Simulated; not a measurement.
Reaction (redistribution): `[NH2][Mo]([NH2])(=[O])=[O]` + `[CH3][AlH][Br]` → `[CH3][Mo]([NH2])(=[O])=[O]` + `[NH2][AlH][Br]`

Program: an electronic-structure code. Geometries: PBE0-D4/def2-TZVP. ΔE: electronic, gas phase. CBS: MP2 limit from def2 TZ/QZ plus the TZ coupled-cluster correction, frozen cores. Functionals use def2-TZVPP. B3LYP here is the variant with VWN-RPA as its local correlation; programs differ in this. def2 core potentials past Kr. For Br, Mo outer-core shells are correlated without core-valence functions, which leaves a few kJ/mol of doubt a bond. Scalar relativity is left out up to krypton. One conformer a species, not always the lowest.

(1) Is it downhill or uphill in electronic energy at CCSD(T)/CBS, and by how much? (Estimate.)

(2) What do these levels give: revPBE-D4, B3LYP-D4, CAM-B3LYP-D4, revPBE, HF/def2-TZVPP, HF/def2-QZVPP? (Best estimate.)

Largest T1 diagnostic among the species: 0.025, so the coupled-cluster value is less sure than usual.

## Answers

(1) The program gave: Downhill: ΔE = -8.2 kcal/mol.

(2) The program gave: revPBE-D4 -4.7, B3LYP-D4 -6.3, CAM-B3LYP-D4 -6.6, revPBE -4.8, HF/def2-TZVPP -8.6, HF/def2-QZVPP -8.7 kcal/mol.

Leaving LDA and LC-ωPBE aside and taking each functional with its dispersion term where it has one, the values, not all of them listed here, spread over 2.7 kcal/mol, from BHLYP-D4 to revPBE-D4. From PBE to PBE0 (25 % exact exchange), in def2-TZVPP and without D4, ΔE moves by −0.8 kcal/mol. At CCSD(T), def2-SVP lies +1.3 kcal/mol from the extrapolated value and def2-TZVPP +0.0 kcal/mol.

Wall-clock times of runs on species here (6 to 10 atoms): revPBE-D4/def2-TZVPP single point (4 runs), 1.4 to 1.9 s each on 2 to 4 threads; CCSD(T)/def2-TZVPP single point (4 runs), 3.7 s to 3.2 min each on 2 to 4 threads, plus one NVIDIA H100 GPU for one of the runs. They ran on various AMD EPYC and Intel Xeon processors (where recorded). Some hosts and some GPUs were shared, and the program was a development build.
